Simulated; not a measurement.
All-electron atom: Am IV in [Rn] 5f6.

Method: scalar-relativistic Kohn-Sham, PBE, spin-unpolarised, spherical densities, finite nucleus; Fermi nuclear charge, rms radius 5.9048 fm; computed with a radial shooting solver on a logarithmic mesh with Libxc functionals.

Energy parts (eV):
| part | energy |
|---|---|
| total | -826262.47 |
| kinetic | 983824.15 |
| electron-nucleus | -2100192.06 |
| Hartree | 303692.33 |
| exchange-correlation | -13586.89 |

Orbitals (lengths in bohr, moments of r in powers of bohr; <r^-3> diverges for s and p1/2; r(90%) holds 90 % of the orbital's charge):
| orbital | occ. | eigenvalue (eV) | <r^-3> | r(90%) |
|---|---|---|---|---|
| 1s | 2 | -125428.0 | - | 0.0242 |
| 2s | 2 | -23768.58 | - | 0.0854 |
| 2p | 6 | -19537.86 | 54500 | 0.0840 |
| 3s | 2 | -6084.210 | - | 0.207 |
| 3p | 6 | -4918.214 | 13390 | 0.218 |
| 3d | 10 | -3952.662 | 1444 | 0.206 |
| 4s | 2 | -1599.497 | - | 0.435 |
| 4p | 6 | -1218.883 | 3581 | 0.474 |
| 4d | 10 | -851.9044 | 354.4 | 0.503 |
| 4f | 14 | -469.2982 | 80.32 | 0.515 |
| 5s | 2 | -380.8337 | - | 0.883 |
| 5p | 6 | -261.1622 | 879.6 | 1.00 |
| 5d | 10 | -139.3692 | 71.99 | 1.19 |
| 5f | 6 | -29.5630 | 7.923 | 1.98 |
| 6s | 2 | -77.5934 | - | 1.94 |
| 6p | 6 | -48.7185 | 144.1 | 2.41 |

The highest occupied level is 5f at -29.563 eV. Summed over all electrons, <r^2> = 50.80 bohr^2, which gives a Langevin (diamagnetic) susceptibility term of -40.2 x 10^-6 cm^3/mol. The density falls to 0.001 e/bohr^3 at r = 3.48 bohr. The electron density at the nucleus is 8.752e+06 e/bohr^3 (large components only). For comparison, the ionisation energy in NIST's Atomic Spectra Database is 36.8 eV (semi-empirical). In exact Kohn-Sham theory the highest level is minus the ionisation energy, but local and semilocal functionals leave it too shallow, through self-interaction and a potential that decays too fast; potentials with the right tail come closer.

Beside tabulated values, note that spin-unpolarised runs miss the spin-polarisation part of the exchange energy of open shells, and scalar-relativistic runs lack spin-orbit coupling.

The calculation behind this took 0.13 s on one thread (processor not recorded).
